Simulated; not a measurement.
`BC=NB` + H₂O → `BN=CO` + BH₃  (formal hydrolysis of a C–B bond)

Isolated molecules relaxed with PBE0-D4/def2-TZVP; ΔE leaves out vibrations. CCSD(T)/CBS is the MP2 limit (def2-TZVPP, def2-QZVPP) plus CCSD(T) − MP2 in def2-TZVPP, frozen cores. This one scheme is used for every species. DFT in def2-TZVPP. One conformer a species, not always the lowest.

CCSD(T)/CBS gives +0.32 eV.

Q: Another level gave +0.29 eV. Which?
A. PBE0/def2-TZVPP
B. HF/def2-TZVPP
C. LC-ωPBE/def2-TZVPP
D. PBE-D4/def2-TZVPP

A: D. PBE-D4 0.29, HF/def2-TZVPP 0.02, PBE0 0.22, LC-ωPBE 0.14 eV.

Largest T1 diagnostic among the species: 0.017.

From BLYP to BHLYP (50 % exact exchange), in def2-TZVPP and without D4, ΔE moves by −0.10 eV. At CCSD(T), def2-SVP lies −0.25 eV from the extrapolated value and def2-TZVPP −0.07 eV.

CCSD(T)/CBS has its own doubt, a few kJ/mol and more with outer-core shells, so smaller differences from it don't rank the levels.

Wall-clock times of runs on species here: PBE0-D4/def2-TZVP vibrational analysis (4 runs), 0.8 s to 2 min each. They ran on 2 threads of Arm Neoverse N1 or Arm Neoverse V1 (where recorded). Some shared hosts; development build.
